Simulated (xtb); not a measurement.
cobalt atom (Co), quartet (GFN-xTB shapes and energies of metal compounds can be far from the true ones).

Here is a job for xtb.
```
$ xtb mol.xyz --gfn 2 --uhf 3 --gbsa acetonitrile --json

# file mol.xyz
1

Co     0.00000000     0.00000000     0.00000000
```

Q: Estimate the total energy that GFN2-xTB with GBSA(acetonitrile) returns for this input.

A: -3.4291 Eh. The run ends in a 3d⁸4s¹ filling, with the d electrons spread evenly over the five d orbitals; the free atom's true ground state is 3d⁷4s².
